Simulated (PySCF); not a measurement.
# Ga2As2H6

The system: Ga2As2H6, a small molecule; neutral, singlet. The structure, one conformer, was relaxed in the gas phase by PBE0-D3(BJ)/def2-SVP. No frequency run checks that it is a minimum.

SMILES: [GaH2][As]([GaH2])[AsH2]

```
atom   x (Å)   y (Å)   z (Å)
 Ga1  -0.917   0.243   1.715
 As2   1.039  -0.623   0.655
 Ga3  -0.231  -1.622  -1.102
 As4   2.026   1.365  -0.416
  H5  -1.001   1.797   1.929
  H6  -1.995  -0.763   2.254
  H7  -1.260  -2.745  -0.722
  H8   0.087  -1.192  -2.578
  H9   1.350   1.172  -1.772
 H10   0.945   2.343   0.038
```

Shieldings: GIAO PBE0/pcSseg-1. Shifts are against computed references at the same level: H TMS (σ 31.27 ppm).

(1) Give the isotropic shieldings and shifts of the distinct atoms.

(2) By CAM-B3LYP/def2-SVPD (TDDFT singlets, Tamm-Dancoff triplets, ionisation by delta-SCF), where does absorption start, and what does vertical ionisation take?

Answers

(1) 
| atoms | bonded to | σ (ppm) | δ (ppm) |
| --- | --- | --- | --- |
| Ga1 Ga3 | 1 As + 2 H | 1043.7 | - |
| As2 | 1 As + 2 Ga | 1516.4 | - |
| As4 | 1 As + 2 H | 1707.6 | - |
| H5 | 1 Ga | 24.49 | 6.78 |
| H6 H7 | 1 Ga | 24.09 | 7.18 |
| H8 | 1 Ga | 24.49 | 6.78 |
| H9 | 1 As | 27.50 | 3.77 |
| H10 | 1 As | 27.51 | 3.76 |

Values are those of this one static structure; atoms that internal rotation interchanges would show their mean in an NMR spectrum.

(2) The lowest singlet lies at 3.77 eV (f 0.009), the strongest of the first 6 at 5.09 eV (f 0.120), the lowest triplet at 3.13 eV; vertical ionisation takes 8.64 eV.

Shieldings and excitations lack spin-orbit coupling, which matters at and next to atoms heavier than Zn.

Wall-clock times with 10 atoms in the input: PBE0/pcSseg-1 NMR shielding, 49 s; TDDFT CAM-B3LYP/def2-SVPD, 4.3 min. They ran on one thread of Arm Neoverse V1. The times give a sense of scale, and aren't a controlled comparison. The hosts were shared with other jobs, which can slow a run.
